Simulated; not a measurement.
Calculated with an electronic-structure code (gas phase, PBE0-D4/def2-TZVP geometries, no zero-point term in ΔE). CBS: MP2 limit from def2 TZ/QZ plus the TZ coupled-cluster correction, frozen cores. This one scheme is used for every species. Functionals use def2-TZVPP. B3LYP here is the variant with VWN-RPA as its local correlation; programs differ in this. One conformer a species, not always the lowest.

`CO[Si](N)(F)[SiH3]` + H₂ → `CO[SiH](F)[SiH3]` + NH₃  (hydrogenolysis of the Si–N bond)

(1) Is it downhill or uphill in electronic energy at CCSD(T)/CBS, and by how much? (Best estimate.)

(2) What do these levels give: r2SCAN-D4, PBE0-D4, B3LYP-D4, ωB97X-V, PBE, PBE0, B3LYP, HF/def2-TZVPP, CCSD/def2-TZVPP, CCSD(T)/def2-TZVPP, HF/CBS(def2), MP2/CBS(def2)? (Best estimate.)

Largest T1 diagnostic among the species: 0.012.

Results:

(1) Computed: Uphill: ΔE = +54.4 kJ/mol.

(2) Computed: r2SCAN-D4 59.2, PBE0-D4 52.3, B3LYP-D4 55.3, ωB97X-V 52.6, PBE 45.5, PBE0 46.2, B3LYP 44.3, HF/def2-TZVPP 38.8, CCSD/def2-TZVPP 49.0, CCSD(T)/def2-TZVPP 52.3, HF/CBS(def2) 39.0, MP2/CBS(def2) 60.4 kJ/mol.

The D4 term adds +11.0 kJ/mol with B3LYP and +6.1 kJ/mol with PBE0; it sums over pairs of atoms, weighted by their polarisabilities, and B3LYP, whose exchange is more repulsive, gets the larger term. In def2-TZVPP, CCSD(T) changes the Hartree–Fock value by +13.5 kJ/mol (the triples alone add +3.3 kJ/mol) and MP2 changes it by +19.5 kJ/mol.

Wall times of runs on species here (2 to 14 atoms): PBE0-D4/def2-TZVPP single point (4 runs), 0.05 to 3.5 s each on 2 to 4 threads, plus one NVIDIA H100 GPU for one of the runs; PBE0-D4/def2-TZVP relaxation (4 runs), 0.15 to 49 s each on 2 to 4 threads, plus one NVIDIA H100 GPU for one of the runs. They ran on AMD EPYC 7R13 or Arm Neoverse V1 (where recorded). Some hosts and some GPUs were shared, and the program was a development build.
